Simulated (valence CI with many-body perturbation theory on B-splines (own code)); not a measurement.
Lv¹⁰³⁺: one-electron terms

Calculated by relativistic CI+MBPT: three valence electrons over a frozen Dirac-Fock core [Ne], radial functions for each j: 11 s, 11 p, 9 d, 7 f, 5 g, 2 h, 1 i, with the one-electron correlation potential Σ1, the two-electron term Σ2, the three-electron term Σ3, Breit, model QED; selected CI, second order for the rest (own B-spline code, finite nucleus).

The last digits are not significant, and no measured levels were compared; by estimate large intervals hold to a few tenths of a per cent, small ones and those within an open d or f shell to about a per cent. The start configuration was taken from a lighter ion of the sequence.

These are the spectroscopic orbitals of the CI (the correlating ones are not listed), shaped by the core and the other valence electrons. h is the expectation value of the core's Dirac-Fock operator, without the valence repulsion; Σ1 is computed up to l = 3 at one energy for each symmetry, that of its lowest orbital but kept below the first core excitation, so for empty shells it is not the orbital's own correlation shift; Breit and QED include the response of the core.

| Orbital | h (hartree) | Σ1 (cm⁻¹) | Breit (cm⁻¹) | QED (cm⁻¹) | ⟨r⟩ (bohr) |
| --- | --- | --- | --- | --- | --- |
| 3s1/2 | -828.41 | -11083 | 299012 | 243485 | 0.09469 |
| 4s1/2 | -437.92 | -3651 | 109979 | 94677 | 0.1811 |
| 5s1/2 | -269.14 | -1661 | 50872 | 45556 | 0.2968 |
| 6s1/2 | -181.71 | -899 | 27935 | 25279 | 0.4411 |
| 3p1/2 | -817.51 | -15954 | 507140 | 73987 | 0.08655 |
| 4p1/2 | -433.55 | -5305 | 186641 | 27996 | 0.1739 |
| 5p1/2 | -267.01 | -2442 | 84493 | 13466 | 0.2900 |
| 6p1/2 | -180.52 | -1329 | 46452 | 7470 | 0.4350 |
| 3p3/2 | -677.01 | -8500 | 169138 | 64978 | 0.1075 |
| 4p3/2 | -376.63 | -3209 | 68022 | 26824 | 0.2023 |
| 5p3/2 | -238.75 | -1562 | 42451 | 13518 | 0.3260 |
| 6p3/2 | -164.53 | -879 | 24160 | 7732 | 0.4784 |
| 3d3/2 | -664.63 | -12281 | 168956 | 1205 | 0.09028 |
| 4d3/2 | -371.93 | -3732 | 65693 | 1741 | 0.1860 |
| 5d3/2 | -236.45 | -1705 | 32247 | 1134 | 0.3105 |
| 3d5/2 | -640.06 | -8224 | 79241 | 10839 | 0.09579 |
| 4d5/2 | -361.31 | -2438 | 29100 | 5488 | 0.1929 |
| 5d5/2 | -230.99 | -1116 | 14923 | 2997 | 0.3189 |
| 4f5/2 | -359.19 | -2511 | 6113 | -1361 | 0.1659 |
| 5f5/2 | -229.92 | -1247 | 4276 | -660 | 0.2924 |
| 4f7/2 | -354.58 | -2134 | 2426 | 1110 | 0.1694 |
| 5f7/2 | -227.54 | -1045 | 1661 | 605 | 0.2964 |
| 5g7/2 | -227.39 |  | 143 | -416 | 0.2588 |
| 5g9/2 | -226.01 |  | 47.7 | 323 | 0.2614 |

Among the shells of the start configuration 3s2 3p1, Σ1 is largest in size for 3p1/2, where it is 0.0089 % of h.

Lowest root of each symmetry, sizes in configuration state functions:

```csv
J,Parity,Roots,Reference,Variational,Second order,Change by selected CI (cm⁻¹),Change by second order (cm⁻¹)
1/2,even,9,63,7448,2617,-21377,0
3/2,even,13,98,12324,3450,-14333,-1
5/2,even,12,98,14068,7294,-15161,-1
7/2,even,6,66,12165,13879,-13425,-2
9/2,even,3,37,8858,10131,-11812,-3
1/2,odd,9,53,7418,1795,-20833,0
3/2,odd,14,85,12451,1654,-16266,0
5/2,odd,12,81,13999,7273,-15802,-1
7/2,odd,7,58,12396,9254,-16301,-1
9/2,odd,3,27,8802,5135,-9108,-4
```

Time and hardware: the calculation behind this took 1.8 min on one thread of Intel Xeon at 2.6 GHz (Ice Lake). The host was shared with other jobs.
